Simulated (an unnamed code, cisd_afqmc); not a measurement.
System: CsBr, charge 0, singlet. CsBr (SMILES [Br][Cs]).
B3LYP-D3(BJ)/def2-TZVP minimum from the unnamed code:
```xyz
2

Cs     0.0000     0.0000    -1.2201
Br     0.0000     0.0000     1.9173
```
Charge 0, spin multiplicity 1.

Total energies in def2-SVP, 8 correlated electrons, 18 frozen orbitals. UHF or UKS for unpaired electrons; spin-orbit terms are left out. Cores are frozen in correlated methods (noble-gas shells, and filled d and f shells in the p block). Past Kr the def2 sets carry scalar-relativistic core potentials. The Monte Carlo rows (phaseless AFQMC, CISD trial, step 0.005/hartree) carry one-sigma bars that omit the constraint's bias. Outlying blocks are dropped, and bars are widened where a walk drifts. Over all cases where full CI ran beside it in this data, AFQMC minus full CI had a median of +0.1 mEh and passed +0.4 mEh in a tenth of the cases. Spin-orbit terms have no first-order effect in this closed-shell molecule, but they lower the free Br atom and so matter for bond energies.

The bar of a AFQMC/CISD walk is widened from 0.11 to 0.15 mEh, since its error had not levelled off in the blocking analysis, or few joins of blocks were possible.

```
method         program          energy (Eh)  minus CCSDTQ (mEh)
----------  ----------  -------------------  ------------------
HF             unnamed          -2592.05001              137.27
MP2            unnamed          -2592.17441               12.87
CCSD           unnamed          -2592.18480                2.48
CCSD(T)        unnamed          -2592.18688                0.40
CCSDT(Q)       unnamed          -2592.18728                0.01
CCSDTQ         unnamed          -2592.18728                0.00
AFQMC/CISD  cisd_afqmc  -2592.1871 ± 0.0002           0.2 ± 0.2
```

Rough core times of the unnamed code's runs on a shared machine: CCSD(T) under 20 s, CCSDT(Q) under 20 s, CCSDTQ 3 min.
